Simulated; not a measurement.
Q: All-electron atom: Rn2+ in [Hg] 6p3 7f1 (not the ground configuration). All-electron calculation, scalar-relativistic Kohn-Sham, PBEsol, spin-polarised, spherical densities, finite nucleus; open shells are filled with parallel spins first (spin-orbit coupling, left out, can overturn this in heavy ions); Fermi nuclear charge, rms radius 5.6915 fm. Program: a radial shooting solver on a logarithmic mesh with Libxc functionals. Some entries of the table are withheld. Estimate them.

orbital  occ.  eigenvalue (hartree)  r(max) (bohr)  <r^2> (bohr^2)
1s up       1             -3621.562       0.009131       0.0003155
1s down     1             -3621.559       0.009131       0.0003155
2s up       1             -660.4184        0.05344        0.004755
2s down     1             -660.4170        0.05344        0.004755
2p up       3             -560.5005        0.04491        0.004120
2p down     3             -560.4983        0.04491        0.004120
3s up       1             -162.7559         0.1508         0.03050
3s down     1             -162.7539         0.1508         0.03050
3p up       3             -134.4879         0.1519         0.03197
3p down     3             -134.4857         0.1519         0.03197
3d up       5             -107.3215         0.1239         0.02652
3d down     5             -107.3194         0.1239         0.02652
4s up       1             -39.57733         0.3376          0.1436
4s down     1             -39.57420         0.3376          0.1436
4p up       3             -30.31656         0.3577          0.1655
4p down     3             -30.31323         0.3578          0.1655
4d up       5             -20.12167         0.3622          0.1833
4d down     5             -20.11796         0.3622          0.1833
4f up       7              -9.00723         0.3206          0.1963
4f down     7              -9.00314         0.3206          0.1962
5s up       1              -8.44069         0.7194          0.6608
5s down     1              -8.43194         0.7195          0.6606
5p up       3              -5.73143            (1)          0.8516
5p down     3              -5.72218            (2)          0.8493
5d up       5              -2.73394         0.9347           1.318
5d down     5              -2.71464         0.9337           1.295
6s up       1              -1.79733          1.625             (3)
6s down     1              -1.71227          1.605             (4)
6p up       3              -1.20247          1.948           5.190
6p down     0              -1.10375          1.931           5.239
7f up       1              -0.14474            (5)           151.0

A: 
(1) 5p up r(max) (bohr): 0.8003
(2) 5p down r(max) (bohr): 0.8005
(3) 6s up <r^2> (bohr^2): 3.539
(4) 6s down <r^2> (bohr^2): 3.477
(5) 7f up r(max) (bohr): 12.61

Run time: the run behind this needed 0.3 s of wall time on one thread (processor not recorded).
